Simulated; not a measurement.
The nuclear charge of the californium ion Cf2+ is varied continuously with 96 electrons held in [Rn] 5f10. All-electron calculation, scalar-relativistic Kohn-Sham, PBEsol, spin-unpolarised, spherical densities, finite nucleus; Fermi nuclear charge, rms radius 5.84 fm (estimated from 0.836 A^(1/3) + 0.57 fm). Program: a radial shooting solver on a logarithmic mesh with Libxc functionals. By the Hellmann-Feynman theorem dE/dZ = E(electron-nucleus)/Z, the electronic potential at the nucleus (averaged over a nucleus of fixed radius). The scalar-relativistic energy here is not variational (the density holds large components alone), so the two differ by a part that grows with Z.

| Z | E (hartree) | E(electron-nucleus)/Z (hartree) | HOMO | e(HOMO) (eV) | <r> HOMO (bohr) |
|---|---|---|---|---|---|
| 97 | -32040.1225 | -844.228 | 5f | -5.645 | 1.323 |
| 97.5 | -32470.3522 | -851.916 | 5f | -11.564 | 1.241 |
| 98 | -32904.5693 | -859.638 | 5f | -18.364 | 1.181 |
| 98.5 | -33342.7966 | -867.405 | 5f | -25.847 | 1.132 |
| 99 | -33785.0606 | -875.222 | 5f | -33.915 | 1.091 |

The central difference of E at Z = 98 is -872.444 hartree, to compare with the third column; the second derivative is -16 hartree.

Cost: 5 timed runs behind this needed 0.13 to 0.15 s of wall time each (median 0.14 s), on one thread (processor not recorded).
